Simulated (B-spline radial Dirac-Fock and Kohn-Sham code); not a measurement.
## Fm³⁺: non-radiative channels of the M1 vacancy

System: Fm³⁺, configuration [Rn] 5f11.

Level of theory: one-electron (LDA, Dirac) transition rates at Dirac-Fock energies; an atomic code on a B-spline grid. Kinetic energies are configuration averages from the vacuum level; the two-hole energies are estimated from single-hole states.

```tsv
transition	kinetic energy (eV)	width (meV)	share (%)
M1-M2O3	88.83	409	2.1
M1-M2O4	214.7	240	1.2
M1-M2O5	229.6	301	1.5
M1-M3N3	330.1	593	3.0
M1-M4N1	408.0	556	2.8
M1-M5N1	668.7	743	3.7
M1-M3N5	708.4	539	2.7
M1-M4N3	988.1	240	1.2
M1-M3N6	–	4300	21.6
M1-M3N7	–	5080	25.5
M1-M5N3	1249.1	268	1.3
M1-M3O1	1276.7	233	1.2
M1-M4N4	1301.0	183	0.9
M1-M3O2	1360.8	248	1.2
M1-M4N5	1367.1	209	1.1
M1-M5N4	1559.5	246	1.2
M1-M5N5	1629.2	321	1.6
M1-M3O6	1739.3	310	1.6
M1-M3O7	1741.7	355	1.8
M1-M4N6	–	210	1.1
M1-M4N7	–	206	1.0
M1-M5N6	–	266	1.3
M1-M5N7	–	378	1.9
M1-N1N5	4173.5	214	1.1
```

A dash stands for an energy that rests on an unreliable hole state.

Coster-Kronig rates are the weakest part of this model and often come out 1.5 to 2.5 times too large. The listed channels hold 84 % of the non-radiative rate. Summed by principal shells, of 19.9 eV in all: MMN 73.4 %, MMO 15.4 %, MNN 6.7 %, MNO 2.2 %, MMP 1.8 %, MNP 0.2 %.

Values without a named source are computed, but for edge energies of neutral atoms, which are taken from tables.
